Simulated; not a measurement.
All-electron atom: U LXX in [Ar] 3d5 (the NIST ground configuration).

Method: non-relativistic Kohn-Sham, PBE, spin-polarised, spherical densities, point nucleus; open shells are filled with parallel spins first (spin-orbit coupling, left out, can overturn this in heavy ions); relativity is left out, which matters for an element this heavy; computed with a radial shooting solver on a logarithmic mesh with Libxc functionals.

Energy parts (eV):
total: -562758.36
kinetic: 562725.62
electron-nucleus: -1186532.59
Hartree: 67671.47
exchange-correlation: -6622.86

Orbitals (lengths in bohr, moments of r in powers of bohr; r(90%) holds 90 % of the orbital's charge):
orbital  occ.  eigenvalue (eV)  r(90%)
1s up       1        -105551.3  0.0292
1s down     1        -105550.8  0.0292
2s up       1        -22387.50   0.105
2s down     1        -22349.44   0.104
2p up       3        -21858.07  0.0928
2p down     3        -21830.80  0.0927
3s up       1        -8825.582   0.236
3s down     1        -8795.110   0.236
3p up       3        -8599.194   0.227
3p down     3        -8565.013   0.228
3d up       5        -8215.285   0.201
3d down     0        -8168.661   0.202
4s up       0        -4679.796   0.426
4s down     0        -4669.136   0.427
4p up       0        -4577.330   0.421
4p down     0        -4565.678   0.421

The highest occupied level is 3d up at -8215.3 eV. The spin density at the nucleus is -24.07 e/bohr^3 (1s -4.92, 2s -68.47, 3s 49.32). Virial ratio -V/T = 2.00006. For comparison, the ionisation energy in NIST's Atomic Spectra Database is 8260 eV (theoretical). In exact Kohn-Sham theory the highest level is minus the ionisation energy; the functional's error, spin-orbit coupling or QED terms that a run lacks, the filling of open shells and the uncertainty of a tabulated value can all part the two. The electron density at the nucleus is 5.599e+05 e/bohr^3. Summed over all electrons, <r^2> = 0.3613 bohr^2, which gives a Langevin (diamagnetic) susceptibility term of -0.286 x 10^-6 cm^3/mol. The density falls to 0.001 e/bohr^3 at r = 0.50 bohr.

Cost: the calculation behind this took 0.12 s of wall time on one thread (processor not recorded).
